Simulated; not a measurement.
Species: Lr3+. Configuration: [Rn] 5f14. Method: Dirac Kohn-Sham, PBEsol, spin-unpolarised, spherical densities, finite nucleus; Fermi nuclear charge, rms radius 5.95 fm (estimated from 0.836 A^(1/3) + 0.57 fm); computed with a radial shooting solver on a logarithmic mesh with Libxc functionals.

Normalised radial functions P(r) = r R(r) (large component), r in bohr:

r           5d5/2    5f7/2
0.001179   0.0000   0.0000
0.001361   0.0001   0.0000
0.001572   0.0001   0.0000
0.00183    0.0002   0.0000
0.002113   0.0002   0.0000
0.002441   0.0003   0.0000
0.002841   0.0005   0.0000
0.003281   0.0008   0.0000
0.00379    0.0012   0.0000
0.004412   0.0018   0.0000
0.005095   0.0027   0.0000
0.005884   0.0039   0.0000
0.006795   0.0058   0.0001
0.007911   0.0087   0.0001
0.009136   0.0127   0.0002
0.01055    0.0183   0.0003
0.01228    0.0269   0.0005
0.01419    0.0384   0.0009
0.01638    0.0542   0.0015
0.01907    0.0770   0.0025
0.02203    0.1059   0.0041
0.02544    0.1435   0.0067
0.02938    0.1910   0.0108
0.0342     0.2523   0.0175
0.0395     0.3201   0.0274
0.04562    0.3941   0.0421
0.0531     0.4719   0.0647
0.06133    0.5344   0.0953
0.07083    0.5713   0.1367
0.08245    0.5632   0.1941
0.09523    0.4929   0.2617
0.11       0.3495   0.3401
0.127      0.1331   0.4235
0.1479    -0.1539   0.5058
0.1708    -0.4386   0.5630
0.1972    -0.6749   0.5817
0.2296    -0.7983   0.5402
0.2651    -0.7399   0.4292
0.3062    -0.4915   0.2452
0.3565    -0.0563  -0.0163
0.4117     0.4384  -0.3015
0.4754     0.9053  -0.5861
0.5491     1.2427  -0.8302
0.6392     1.3899  -1.0071
0.7382     1.3285  -1.0809
0.8526     1.1224  -1.0664
0.9925     0.8315  -0.9757
1.146      0.5598  -0.8443
1.324      0.3378  -0.6936
1.541      0.1749  -0.5348
1.78       0.0825  -0.3976
2.055      0.0339  -0.2804
2.374      0.0119  -0.1864
2.763      0.0032  -0.1126
3.192      0.0008  -0.0646
3.686      0.0001  -0.0337
4.291      0.0000  -0.0149
4.955      0.0000  -0.0060

5d5/2: eigenvalue -175.91 eV, 2 radial nodes at r = 0.137, 0.363 bohr, <r> = 0.715 bohr, 90 % of the charge inside 1.04 bohr. 5f7/2: eigenvalue -36.042 eV, 1 radial node at r = 0.353 bohr, <r> = 1.00 bohr, 90 % of the charge inside 1.59 bohr.

Cost: the calculation behind this needed 0.22 s (wall time) on one thread (processor not recorded).
